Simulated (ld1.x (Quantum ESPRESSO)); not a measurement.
**Pseudopotential generation for Xe (Z = 54): RRKJ, LDA (PZ), scalar-relativistic.**

| Quantity | Value |
| --- | --- |
| Element | Xe (Z = 54) |
| Generator | ld1.x (Quantum ESPRESSO) 7.5 |
| Type | norm-conserving RRKJ (Kleinman–Bylander form) |
| Functional | LDA (PZ) |
| Relativity | scalar-relativistic |
| Frozen core | [Ar] 3d10 |
| Valence charge | 26 |
| Reference configuration | 4s2 4p6 4d10 5s2 5p4 (charge +2) |
| Partial waves | 4s (bound): rc 0.35 bohr; 4p (bound): rc 0.80 bohr; 4d (bound): rc 1.50 bohr |
| Local potential | the d channel |
| Core correction | none |
| rho0 | 0.01 |

Occupied shells without a wave of their own: 5p, 5s. They enter only through the test configuration that unscreens the potential.

All-electron outer shells of the reference configuration (LDA (PZ), scalar-relativistic, ld1.x):

| shell | level (eV) | outermost node (bohr) | outermost maximum (bohr) |
| --- | --- | --- | --- |
| 3d | -675.42 | – | 0.23 |
| 4s | -218.37 | 0.36 | 0.66 |
| 4p | -162.38 | 0.36 | 0.69 |
| 4d | -80.72 | 0.34 | 0.75 |
| 5s | -39.59 | 0.85 | 1.59 |
| 5p | -26.85 | 0.92 | 1.82 |

**Question.** Does the generator finish with these settings?

**Answer.** No. ld1.x (Quantum ESPRESSO) 7.5 stopped with "compute_phi: phi has nodes before r_c": the RRKJ expansion in Bessel functions gave a pseudo-wave with a node inside its radius. The 4s radius of 0.35 bohr lies inside the outermost node of the all-electron wave at 0.36 bohr. Before that it printed "This function has    2 nodes for 0 < r <    0.354".

Timing: the calculation behind this lasted 0.09 s of wall time on one thread (processor not recorded).
